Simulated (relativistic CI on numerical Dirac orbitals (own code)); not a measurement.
Method of calculation: Dirac-Coulomb-Breit CI, orbitals from a KLI potential per configuration, model QED, unscaled Slater integrals (own radial code, finite nucleus).

The strongest absorption lines from the ground level of an ion, among the configurations computed and to levels below about 483 eV (vacuum wavelength in nm, gf): 2.5880 (0.059), 2.7323 (0.45), 2.7422 (0.12), 2.7552 (0.051), 2.7621 (0.64), 2.7661 (3.5), 2.8346 (0.83), 2.8404 (1.7).

(1) Which ion is it?
A. Ts LXX
B. Bh LVIII
C. Cn LXV
D. Bh LX

Answers

(1) D. Bh LX has 48 electrons and the ground level 4s2 4p6 4d10 4f2 3H_4; the strongest line goes to 4s2 4p6 4d9 4f3 3I°_5. The pattern of lines fixes the number of electrons, and along that sequence the line energies rise steadily with the charge (about as its square where n changes within one kind of shell, about linearly where n is kept but much faster in heavy ions where fine structure, which grows about as Z⁴, sets the gap, and irregularly where shells cross), which fixes Z. Configurations outside the model, such as inner-shell arrays, can give stronger lines. At this charge energies of transitions that change n are usually good to better than 1 %, and those within a shell (Δn = 0) to a few per cent.

LS names give the leading component of a level, which can be under half, so a name can repeat, a term be missing and a line seem to break the LS rules.

Cost: the calculation behind this took 1.9 s of wall time on one thread (processor not recorded).
